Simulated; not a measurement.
Po I, 84 electrons, occupied as [Hg] 6p4.

Method: Dirac Kohn-Sham, PBE, spin-unpolarised, spherical densities, point nucleus; open shells are shared between the two j in proportion to 2j + 1; computed with a radial shooting solver on a logarithmic mesh with Libxc functionals.

Energy parts (Ry):
total: -44495.4991
kinetic: 52302.0081
electron-nucleus: -113037.1748
Hartree: 17053.8899
exchange-correlation: -814.2222

Orbitals (lengths in bohr, moments of r in powers of bohr; r(90%) holds 90 % of the orbital's charge):
orbital,occ.,eigenvalue (Ry),r(90%),<r>,<1/r>
1s1/2,2,-6843.776,0.0285,0.01553,105.4
2s1/2,2,-1233.984,0.102,0.06464,26.16
2p1/2,2,-1185.917,0.0887,0.05291,26.08
2p3/2,4,-1005.328,0.101,0.06208,20.52
3s1/2,2,-299.4297,0.248,0.1681,9.581
3p1/2,2,-277.7355,0.239,0.1587,9.484
3p3/2,4,-237.1604,0.263,0.1754,8.026
3d3/2,4,-201.8306,0.237,0.1521,7.927
3d5/2,6,-193.2658,0.243,0.1571,7.608
4s1/2,2,-69.62509,0.530,0.3698,4.077
4p1/2,2,-60.15615,0.538,0.3704,3.965
4p3/2,4,-50.09029,0.587,0.4052,3.462
4d3/2,4,-34.74611,0.607,0.4079,3.269
4d5/2,6,-32.86858,0.623,0.4189,3.157
4f5/2,6,-12.91468,0.673,0.4261,2.836
4f7/2,8,-12.47539,0.682,0.4321,2.793
5s1/2,2,-12.58422,1.15,0.8100,1.719
5p1/2,2,-9.25464,1.23,0.8595,1.599
5p3/2,4,-7.26062,1.36,0.9471,1.414
5d3/2,4,-2.57898,1.72,1.153,1.143
5d5/2,6,-2.32623,1.79,1.193,1.101
6s1/2,2,-1.23506,3.00,2.059,0.6293
6p1/2,1.33333,-0.54431,3.82,2.543,0.5055
6p3/2,2.66667,-0.36649,4.47,2.955,0.4308

The highest occupied level is 6p3/2 at -4.986 eV. For comparison, the ionisation energy in NIST's Atomic Spectra Database is 8.418 eV (measured). In exact Kohn-Sham theory the highest level is minus the ionisation energy, but local and semilocal functionals leave it too shallow, through self-interaction and a potential that decays too fast; potentials with the right tail come closer. The density falls to 0.001 e/bohr^3 at r = 4.74 bohr. Summed over all electrons, <r^2> = 76.64 bohr^2, which gives a Langevin (diamagnetic) susceptibility term of -60.7 x 10^-6 cm^3/mol.

Run on one thread of a shared host, so times are rough (AMD EPYC 7R43 64-Core Processor): 0.18 s of CPU time, 0.18 s wall, 14 iterations on 2728 mesh points.

Beside tabulated values, note that spin-unpolarised runs miss the spin-polarisation part of the exchange energy of open shells.
